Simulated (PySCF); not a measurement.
PySCF input file for C5H4F2O, SMILES O=C1/C(=C/F)C[C@H]1F, PBE/def2-TZVP. Geometry: PBE0-D3(BJ)/def2-SVP. The structure was generated by enumeration; whether it is a known compound was not checked.

```python
import numpy as np
from pyscf import gto, scf, dft, lo
from pyscf.data import radii

mol = gto.M(
    atom='''
    O    -0.81003446    1.90166199    0.69266325
    C    -0.57730539    0.82920987    0.21534081
    C     0.64546765    0.02941938   -0.06824497
    C     1.93236629    0.37578222   -0.09404207
    F     2.89482474   -0.46516659   -0.41955378
    C    -0.16873392   -1.20960275   -0.35652554
    C    -1.44288872   -0.33093575   -0.32602116
    F    -2.47236251   -0.75638384    0.44552114
    H     2.28949335    1.38194597    0.14730791
    H    -0.16631738   -1.92132674    0.48431177
    H     0.03957215   -1.74890243   -1.29113544
    H    -1.81806800   -0.09429669   -1.33853896
    ''',
    basis='def2-TZVP',
    charge=0,
    spin=0,
    max_memory=1600,
    verbose=4,
)
mf = dft.RKS(mol, xc='pbe').density_fit(auxbasis='def2-universal-jkfit')
mf.grids.level = 3
mf.conv_tol = 1e-10
mf.max_cycle = 100
mf.kernel()
mf.analyze()

# [left out here: the lines that compute and print the populations, bond orders and multipoles]
```

Output:

```
[...]
MO #269 energy= 23.2191513830203   occ= 0
MO #270 energy= 43.5353945171097   occ= 0
MO #271 energy= 56.6855296186715   occ= 0
MO #272 energy= 56.8087137540181   occ= 0
 ** Mulliken pop on meta-lowdin orthogonal AOs  **
 ** Mulliken pop  **
pop of  0 O 1s            1.99993
pop of  0 O 2s            1.67641
pop of  0 O 3s            0.00953
pop of  0 O 4s            0.00060
pop of  0 O 5s            0.00006
pop of  0 O 2px           1.79832
pop of  0 O 2py           1.47309
pop of  0 O 2pz           1.36756
pop of  0 O 3px           0.00647
pop of  0 O 3py           0.00213
pop of  0 O 3pz           0.00189
pop of  0 O 4px           0.00018
pop of  0 O 4py           0.00024
pop of  0 O 4pz           0.00008
pop of  0 O 3dxy          0.00261
pop of  0 O 3dyz          0.00478
pop of  0 O 3dz^2         0.00177
pop of  0 O 3dxz          0.00065
pop of  0 O 3dx2-y2       0.00474
pop of  0 O 4dxy          0.00013
pop of  0 O 4dyz          0.00029
pop of  0 O 4dz^2         0.00007
pop of  0 O 4dxz          0.00003
pop of  0 O 4dx2-y2       0.00030
pop of  0 O 4f-3          0.00028
pop of  0 O 4f-2          0.00010
pop of  0 O 4f-1          0.00009
pop of  0 O 4f+0          0.00013
pop of  0 O 4f+1          0.00001
pop of  0 O 4f+2          0.00031
pop of  0 O 4f+3          0.00020
pop of  1 C 1s            1.99986
pop of  1 C 2s            0.94013
pop of  1 C 3s            0.00965
pop of  1 C 4s            0.00104
pop of  1 C 5s            0.00022
pop of  1 C 2px           0.99854
pop of  1 C 2py           0.86821
pop of  1 C 2pz           0.81788
pop of  1 C 3px           0.00752
pop of  1 C 3py           0.01220
pop of  1 C 3pz           0.00424
pop of  1 C 4px           0.00063
pop of  1 C 4py           0.00096
pop of  1 C 4pz           0.00031
pop of  1 C 3dxy          0.00345
pop of  1 C 3dyz          0.00181
pop of  1 C 3dz^2         0.00175
pop of  1 C 3dxz          0.00141
pop of  1 C 3dx2-y2       0.00165
pop of  1 C 4dxy          0.00075
pop of  1 C 4dyz          0.00044
pop of  1 C 4dz^2         0.00039
pop of  1 C 4dxz          0.00019
pop of  1 C 4dx2-y2       0.00068
pop of  1 C 4f-3          0.00071
pop of  1 C 4f-2          0.00053
pop of  1 C 4f-1          0.00076
pop of  1 C 4f+0          0.00073
pop of  1 C 4f+1          0.00015
pop of  1 C 4f+2          0.00083
pop of  1 C 4f+3          0.00054
pop of  2 C 1s            1.99985
pop of  2 C 2s            0.98083
pop of  2 C 3s            0.00473
pop of  2 C 4s            0.00109
pop of  2 C 5s            0.00018
pop of  2 C 2px           1.02922
pop of  2 C 2py           1.01853
pop of  2 C 2pz           1.04917
pop of  2 C 3px           0.00453
pop of  2 C 3py           0.00452
pop of  2 C 3pz           0.00311
pop of  2 C 4px           0.00141
pop of  2 C 4py           0.00082
pop of  2 C 4pz           0.00027
pop of  2 C 3dxy          0.00107
pop of  2 C 3dyz          0.00069
pop of  2 C 3dz^2         0.00158
pop of  2 C 3dxz          0.00022
pop of  2 C 3dx2-y2       0.00142
pop of  2 C 4dxy          0.00059
pop of  2 C 4dyz          0.00024
pop of  2 C 4dz^2         0.00025
pop of  2 C 4dxz          0.00027
pop of  2 C 4dx2-y2       0.00045
pop of  2 C 4f-3          0.00070
pop of  2 C 4f-2          0.00019
pop of  2 C 4f-1          0.00024
pop of  2 C 4f+0          0.00044
pop of  2 C 4f+1          0.00083
pop of  2 C 4f+2          0.00020
pop of  2 C 4f+3          0.00064
pop of  3 C 1s            1.99985
pop of  3 C 2s            0.96688
pop of  3 C 3s            0.00708
pop of  3 C 4s            0.00080
pop of  3 C 5s            0.00015
pop of  3 C 2px           0.89875
pop of  3 C 2py           0.94988
pop of  3 C 2pz           0.94741
pop of  3 C 3px           0.01158
pop of  3 C 3py           0.00859
pop of  3 C 3pz           0.00183
pop of  3 C 4px           0.00118
pop of  3 C 4py           0.00076
pop of  3 C 4pz           0.00017
pop of  3 C 3dxy          0.00197
pop of  3 C 3dyz          0.00145
pop of  3 C 3dz^2         0.00185
pop of  3 C 3dxz          0.00227
pop of  3 C 3dx2-y2       0.00363
pop of  3 C 4dxy          0.00059
pop of  3 C 4dyz          0.00009
pop of  3 C 4dz^2         0.00006
pop of  3 C 4dxz          0.00012
pop of  3 C 4dx2-y2       0.00027
pop of  3 C 4f-3          0.00057
pop of  3 C 4f-2          0.00018
pop of  3 C 4f-1          0.00044
pop of  3 C 4f+0          0.00042
pop of  3 C 4f+1          0.00055
pop of  3 C 4f+2          0.00019
pop of  3 C 4f+3          0.00069
pop of  4 F 1s            1.99995
pop of  4 F 2s            1.81950
pop of  4 F 3s            0.00437
pop of  4 F 4s            0.00063
pop of  4 F 5s            0.00002
pop of  4 F 2px           1.73377
pop of  4 F 2py           1.78204
pop of  4 F 2pz           1.84965
pop of  4 F 3px           0.00266
pop of  4 F 3py           0.00308
pop of  4 F 3pz           0.00173
pop of  4 F 4px           0.00008
pop of  4 F 4py           0.00011
pop of  4 F 4pz           0.00013
pop of  4 F 3dxy          0.00314
pop of  4 F 3dyz          0.00091
pop of  4 F 3dz^2         0.00107
pop of  4 F 3dxz          0.00121
pop of  4 F 3dx2-y2       0.00127
pop of  4 F 4dxy          0.00036
pop of  4 F 4dyz          0.00009
pop of  4 F 4dz^2         0.00012
pop of  4 F 4dxz          0.00010
pop of  4 F 4dx2-y2       0.00012
pop of  4 F 4f-3          0.00012
pop of  4 F 4f-2          0.00008
pop of  4 F 4f-1          0.00003
pop of  4 F 4f+0          0.00004
pop of  4 F 4f+1          0.00004
pop of  4 F 4f+2          0.00001
pop of  4 F 4f+3          0.00008
pop of  5 C 1s            1.99985
pop of  5 C 2s            1.02253
pop of  5 C 3s            0.00253
pop of  5 C 4s            0.00121
pop of  5 C 5s            0.00007
pop of  5 C 2px           1.02068
pop of  5 C 2py           1.03603
pop of  5 C 2pz           1.14031
pop of  5 C 3px           0.00365
pop of  5 C 3py           0.00377
pop of  5 C 3pz           0.00225
pop of  5 C 4px           0.00081
pop of  5 C 4py           0.00049
pop of  5 C 4pz           0.00048
pop of  5 C 3dxy          0.00124
pop of  5 C 3dyz          0.00083
pop of  5 C 3dz^2         0.00189
pop of  5 C 3dxz          0.00050
pop of  5 C 3dx2-y2       0.00070
pop of  5 C 4dxy          0.00015
pop of  5 C 4dyz          0.00036
pop of  5 C 4dz^2         0.00029
pop of  5 C 4dxz          0.00019
pop of  5 C 4dx2-y2       0.00037
pop of  5 C 4f-3          0.00031
pop of  5 C 4f-2          0.00011
pop of  5 C 4f-1          0.00106
pop of  5 C 4f+0          0.00009
pop of  5 C 4f+1          0.00008
pop of  5 C 4f+2          0.00023
pop of  5 C 4f+3          0.00013
pop of  6 C 1s            1.99986
pop of  6 C 2s            1.00073
pop of  6 C 3s            0.00527
pop of  6 C 4s            0.00136
pop of  6 C 5s            0.00015
pop of  6 C 2px           0.82629
pop of  6 C 2py           1.00082
pop of  6 C 2pz           0.98956
pop of  6 C 3px           0.00877
pop of  6 C 3py           0.00503
pop of  6 C 3pz           0.00596
pop of  6 C 4px           0.00029
pop of  6 C 4py           0.00089
pop of  6 C 4pz           0.00066
pop of  6 C 3dxy          0.00259
pop of  6 C 3dyz          0.00181
pop of  6 C 3dz^2         0.00323
pop of  6 C 3dxz          0.00189
pop of  6 C 3dx2-y2       0.00195
pop of  6 C 4dxy          0.00028
pop of  6 C 4dyz          0.00023
pop of  6 C 4dz^2         0.00017
pop of  6 C 4dxz          0.00050
pop of  6 C 4dx2-y2       0.00040
pop of  6 C 4f-3          0.00028
pop of  6 C 4f-2          0.00038
pop of  6 C 4f-1          0.00014
pop of  6 C 4f+0          0.00036
pop of  6 C 4f+1          0.00056
pop of  6 C 4f+2          0.00017
pop of  6 C 4f+3          0.00034
pop of  7 F 1s            1.99995
pop of  7 F 2s            1.83653
pop of  7 F 3s            0.00445
pop of  7 F 4s            0.00055
pop of  7 F 5s            0.00002
pop of  7 F 2px           1.70768
pop of  7 F 2py           1.89698
pop of  7 F 2pz           1.81161
pop of  7 F 3px           0.00202
pop of  7 F 3py           0.00283
pop of  7 F 3pz           0.00299
pop of  7 F 4px           0.00008
pop of  7 F 4py           0.00011
pop of  7 F 4pz           0.00008
pop of  7 F 3dxy          0.00125
pop of  7 F 3dyz          0.00074
pop of  7 F 3dz^2         0.00081
pop of  7 F 3dxz          0.00240
pop of  7 F 3dx2-y2       0.00126
pop of  7 F 4dxy          0.00012
pop of  7 F 4dyz          0.00008
pop of  7 F 4dz^2         0.00007
pop of  7 F 4dxz          0.00026
pop of  7 F 4dx2-y2       0.00014
pop of  7 F 4f-3          0.00005
pop of  7 F 4f-2          0.00007
pop of  7 F 4f-1          0.00001
pop of  7 F 4f+0          0.00004
pop of  7 F 4f+1          0.00005
pop of  7 F 4f+2          0.00007
pop of  7 F 4f+3          0.00003
pop of  8 H 1s            0.84749
pop of  8 H 2s            0.00724
pop of  8 H 3s            0.00362
pop of  8 H 2px           0.00040
pop of  8 H 2py           0.00083
pop of  8 H 2pz           0.00024
pop of  9 H 1s            0.85110
pop of  9 H 2s            0.00498
pop of  9 H 3s            0.00282
pop of  9 H 2px           0.00010
pop of  9 H 2py           0.00035
pop of  9 H 2pz           0.00036
pop of  10 H 1s           0.86178
pop of  10 H 2s           0.00439
pop of  10 H 3s           0.00270
pop of  10 H 2px          0.00018
pop of  10 H 2py          0.00021
pop of  10 H 2pz          0.00042
pop of  11 H 1s           0.86757
pop of  11 H 2s           0.00527
pop of  11 H 3s           0.00297
pop of  11 H 2px          0.00051
pop of  11 H 2py          0.00023
pop of  11 H 2pz          0.00066
 [note: PySCF takes these on meta-Lowdin orbitals]
 ** Mulliken atomic charges  **
charge of    0O =     -0.35295
charge of    1C =      0.32186
charge of    2C =     -0.10828
charge of    3C =      0.18975
charge of    4F =     -0.20651
charge of    5C =     -0.24318
charge of    6C =      0.13908
charge of    7F =     -0.27332
charge of    8H =      0.14018
charge of    9H =      0.14028
charge of   10H =      0.13031
charge of   11H =      0.12280
Dipole moment(X, Y, Z, Debye):  1.80550, -1.45556, -1.65024
Mulliken charges [-0.1977  0.0741 -0.1081  0.0713 -0.1217 -0.1111  0.1293 -0.1758  0.134
  0.1098  0.1181  0.0778] spin [0. 0. 0. 0. 0. 0. 0. 0. 0. 0. 0. 0.]
lowdin charges [ 0.1801 -0.3033 -0.1576 -0.2276  0.236  -0.1736 -0.3017  0.1646  0.1412
  0.1554  0.1414  0.1451] spin [0. 0. 0. 0. 0. 0. 0. 0. 0. 0. 0. 0.]
meta_lowdin charges [-0.353   0.3219 -0.1083  0.1897 -0.2065 -0.2432  0.1391 -0.2733  0.1402
  0.1403  0.1303  0.1228] spin [0. 0. 0. 0. 0. 0. 0. 0. 0. 0. 0. 0.]
IAO charges [-0.3568  0.3368 -0.1205  0.176  -0.2178 -0.3027  0.1166 -0.2844  0.1704
  0.1705  0.1601  0.1519] spin [0. 0. 0. 0. 0. 0. 0. 0. 0. 0. 0. 0.]
bond order O1-C2: Mayer 2.177, Wiberg (Lowdin) 2.723
bond order O1-C3: Mayer -0.033, Wiberg (Lowdin) 0.167
bond order C2-C3: Mayer 0.949, Wiberg (Lowdin) 1.131
bond order C2-C4: Mayer 0.056, Wiberg (Lowdin) 0.232
bond order C3-C4: Mayer 1.613, Wiberg (Lowdin) 1.886
bond order C3-F5: Mayer -0.036, Wiberg (Lowdin) 0.180
bond order C4-F5: Mayer 1.163, Wiberg (Lowdin) 1.836
bond order C2-C6: Mayer -0.017, Wiberg (Lowdin) 0.297
bond order C3-C6: Mayer 1.043, Wiberg (Lowdin) 1.130
bond order C4-C6: Mayer 0.017, Wiberg (Lowdin) 0.186
bond order O1-C7: Mayer -0.014, Wiberg (Lowdin) 0.148
bond order C2-C7: Mayer 0.955, Wiberg (Lowdin) 1.058
bond order C3-C7: Mayer -0.057, Wiberg (Lowdin) 0.322
bond order C6-C7: Mayer 1.017, Wiberg (Lowdin) 1.121
bond order C7-F8: Mayer 1.086, Wiberg (Lowdin) 1.736
bond order C3-H9: Mayer -0.037, Wiberg (Lowdin) 0.114
bond order C4-H9: Mayer 0.977, Wiberg (Lowdin) 0.858
bond order C6-H10: Mayer 0.872, Wiberg (Lowdin) 0.833
bond order C6-H11: Mayer 0.915, Wiberg (Lowdin) 0.858
bond order C7-H12: Mayer 0.941, Wiberg (Lowdin) 0.826
dipole / D [ 1.8055 -1.4556 -1.6502] traceless quadrupole (Buckingham) / D A [[-2.3416  5.3532  5.4082]
 [ 5.3532 -1.58   -2.3948]
 [ 5.4082 -2.3948  3.9216]]
ESP charges [-0.4025  0.338   0.0044 -0.0565 -0.0659 -0.2894  0.1629 -0.1974  0.1656
  0.1531  0.1207  0.067 ]
```

The run converged.
